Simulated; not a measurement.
Basis-set extrapolation for CH6OSSi2, SMILES `CS[Si]O[SiH3]` (PBE0-D4/def2-TZVP geometry, frozen core). Multiplicity 1, RHF reference.

```csv
,def2-TZVPP,def2-QZVPP
HF,-1091.790635,-1091.825850
MP2 correlation,-0.810895,-0.874452
CCSD(T) correlation,-0.904419,not run
```

Energies in hartree. Use E(X) = E(∞) + A·exp(−7.88·√X) for Hartree–Fock and E(X) = E(∞) + B·X^(−2.97) for correlation, with X = 3 and 4, and add CCSD(T) minus MP2 of the smaller set to the MP2 limit.

Task: What is the CCSD(T) energy at the basis-set limit?

Result: HF limit: -1091.825850 + (-0.035215) × 0.13774 = -1091.83070. MP2 limit: -0.874452 + (-0.063557) × 0.74074 = -0.92153. Higher-order term: -0.904419 − (-0.810895) = -0.09352. Total: -1092.84575 hartree, 4.10 eV below CCSD(T)/def2-TZVPP.

Wall-clock time of a run on this molecule: PBE0-D4/def2-TZVP vibrational analysis, 2.1 min. It ran on 4 threads of Intel Xeon Platinum 8488C. Shared host; development build.
